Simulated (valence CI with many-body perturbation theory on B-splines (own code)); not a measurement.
# Level structure of Lv34+

Calculated by configuration interaction combined with many-body perturbation theory (CI+MBPT): four valence electrons over a frozen Dirac-Fock core [Xe] 4f14 5d10, radial functions for each j: 8 s, 8 p, 9 d, 9 f, 6 g, 3 h, 2 i, with the one-electron correlation potential Σ1, the two-electron term Σ2, the three-electron term Σ3, Breit, model QED; selected CI, second order for the rest (own B-spline code, finite nucleus).

The last digits are not significant, and no measured levels were compared; by estimate large intervals hold to a few tenths of a per cent, small ones and those within an open d or f shell to about a per cent. Core correlation moves these levels by up to 15000 cm⁻¹, and in measured spectra 5 to 20 % of such shifts remained as error; rates that hang on mixing are uncertain with them. The start configuration was taken from a lighter ion of the sequence.

Levels 1 to 45 of 63, with energies above the lowest level, (5f5/2^4) J=4. "Leading %" is the weight of the configuration and term that name the level; weights of strongly mixed levels are sums over their largest components and can fall short. In the jj column 3d3/2^4 stands for four electrons in 3d with j = 3/2. Lifetimes count E1, E2, E3, M1 and M2 decay at the calculated energies, and are blank where another channel may lead or the interval is too uncertain; long ones can be off by a factor of two.

```
No.  Configuration  Term  J  E (cm⁻¹)  Leading %      g  Second component  Lifetime               Leading jj
  1            5f4    5I  4       0.0         39  0.777       39 % 5f4 3H                     5f5/2^4 (95 %)
  2            5f4    3F  2     21673         38  0.854       17 % 5f4 3D     112 s           5f5/2^4 (98 %)
  3            5f4    3P  0     69783         58              29 % 5f4 5D    474 ms           5f5/2^4 (96 %)
  4            5f4    5I  5     74110         69  0.945       25 % 5f4 3H   67.4 μs     5f5/2^3 5f7/2 (96 %)
  5            5f4    5I  4     87158         35  0.954       19 % 5f4 3G   85.1 μs     5f5/2^3 5f7/2 (94 %)
  6            5f4    5F  1     91224         60  0.260       34 % 5f4 3D    149 μs     5f5/2^3 5f7/2 (98 %)
  7            5f4    3K  6     95531         42  0.970       30 % 5f4 5I   4.78 ms     5f5/2^3 5f7/2 (92 %)
  8            5f4    3G  3     98694         45  0.954       23 % 5f4 5F    208 μs     5f5/2^3 5f7/2 (98 %)
  9            5f4    5G  2     99564         40  0.779       16 % 5f4 3D    155 μs     5f5/2^3 5f7/2 (98 %)
 10            5f4    3L  7     99782         37  0.985       34 % 5f4 3K    902 ms     5f5/2^3 5f7/2 (96 %)
 11            5f4    5G  3    102100         38  1.070       31 % 5f4 3F   66.2 μs     5f5/2^3 5f7/2 (99 %)
 12            5f4    3M  8    102740         34  0.996       26 % 5f4 1L    4.93 s     5f5/2^3 5f7/2 (98 %)
 13            5f4    3P  2    109030         30  1.310       21 % 5f4 5S    411 μs     5f5/2^3 5f7/2 (95 %)
 14            5f4    3G  5    118050         24  1.053       24 % 5f4 3I    683 μs     5f5/2^3 5f7/2 (95 %)
 15            5f4    3F  4    129990         28  1.116       24 % 5f4 1G   1.08 ms     5f5/2^3 5f7/2 (94 %)
 16            5f4    5D  1    138970         61  1.496       39 % 5f4 3P    106 μs     5f5/2^3 5f7/2 (97 %)
 17         5f3 6s   5I°  4    143560         63  0.684   30 % 5f3 6s 3H°   32.7 μs        5f5/2^3 6s (96 %)
 18            5f4    5G  4    149430         23  1.092       19 % 5f4 3G    457 μs     5f5/2^3 5f7/2 (84 %)
 19            5f4    3H  6    153120         31  1.053       23 % 5f4 1I   1.57 ms     5f5/2^3 5f7/2 (92 %)
 20         5f3 6s   5I°  5    157150         30  0.952   26 % 5f3 6s 3I°    114 μs        5f5/2^3 6s (96 %)
 21            5f4    3G  5    161430         26  1.118       22 % 5f4 3H    680 μs     5f5/2^3 5f7/2 (79 %)
 22            5f4    3F  3    161850         25  1.150       24 % 5f4 5D    948 μs     5f5/2^3 5f7/2 (84 %)
 23            5f4    5D  2    161870         38  1.267       15 % 5f4 3F    483 μs     5f5/2^3 5f7/2 (80 %)
 24            5f4    5I  6    162010         57  1.013       28 % 5f4 3K   35.9 μs   5f5/2^2 5f7/2^2 (93 %)
 25            5f4    5I  7    173720         49  1.050       34 % 5f4 3L   67.9 μs   5f5/2^2 5f7/2^2 (93 %)
 26         5f3 6s   3D°  1    176100         44  0.434   39 % 5f3 6s 5F°   1.33 μs        5f5/2^3 6s (96 %)
 27            5f4    3M  8    179640         39  1.064       31 % 5f4 3K   77.2 μs   5f5/2^2 5f7/2^2 (95 %)
 28            5f4    3H  4    180210         27  1.003       21 % 5f4 5F   34.2 μs   5f5/2^2 5f7/2^2 (96 %)
 29         5f3 6s   3D°  2    181700         30  1.156   20 % 5f3 6s 5F°   1.66 μs        5f5/2^3 6s (96 %)
 30            5f4    3G  5    182180         18  1.076       17 % 5f4 5I   46.8 μs   5f5/2^2 5f7/2^2 (93 %)
 31            5f4    5F  2    183510         57  0.974       31 % 5f4 1D   41.9 μs   5f5/2^2 5f7/2^2 (97 %)
 32            5f4    3G  3    185330         45  0.959       27 % 5f4 5F   46.7 μs   5f5/2^2 5f7/2^2 (98 %)
 33            5f4    3P  1    189800         62  1.014       25 % 5f4 5F   64.5 μs   5f5/2^2 5f7/2^2 (98 %)
 34            5f4    5S  2    191260         40  1.303       23 % 5f4 1D   53.2 μs   5f5/2^2 5f7/2^2 (92 %)
 35         5f3 6s   5G°  2    194470         49  0.574   34 % 5f3 6s 3F°   17.3 μs        5f5/2^3 6s (94 %)
 36            5f4    3M  9    194940         73  1.035       27 % 5f4 3L   99.5 μs  5f5/2^2 5f7/2^2 (100 %)
 37            5f4    3F  4    195740         42  1.204       20 % 5f4 5F   66.7 μs   5f5/2^2 5f7/2^2 (96 %)
 38            5f4    3L  8    196900         60  1.013       34 % 5f4 1L    195 μs   5f5/2^2 5f7/2^2 (98 %)
 39            5f4    3P  0    198980         89              10 % 5f4 5D    167 μs   5f5/2^2 5f7/2^2 (98 %)
 40            5f4    3H  5    200120         40  1.039       24 % 5f4 3I   89.3 μs   5f5/2^2 5f7/2^2 (93 %)
 41            5f4    3F  2    200160         38  0.746       27 % 5f4 5G   45.5 μs   5f5/2^2 5f7/2^2 (97 %)
 42            5f4    3I  6    201500         47  1.032       31 % 5f4 3H    115 μs   5f5/2^2 5f7/2^2 (97 %)
 43         5f3 6s   3F°  3    202790         25  1.045   22 % 5f3 6s 5G°   3.52 μs        5f5/2^3 6s (94 %)
 44            5f4    5G  4    203720         29  1.060       19 % 5f4 3G   49.3 μs   5f5/2^2 5f7/2^2 (84 %)
 45            5f4    3D  3    204920         37  1.134       36 % 5f4 3F    104 μs   5f5/2^2 5f7/2^2 (92 %)
```

Where two levels of one J and parity lie close, their mixing, g and order are uncertain.

The ionisation energy to 5f3 4I°_9/2 of the next ion comes out as 1032.3 eV. All 63 levels together are meant to be complete up to 246900 cm⁻¹.

Run time: the run behind this took 5.3 min of wall time on one thread of Intel Xeon 6975P-C (Granite Rapids). The host was shared, so the time is rough.
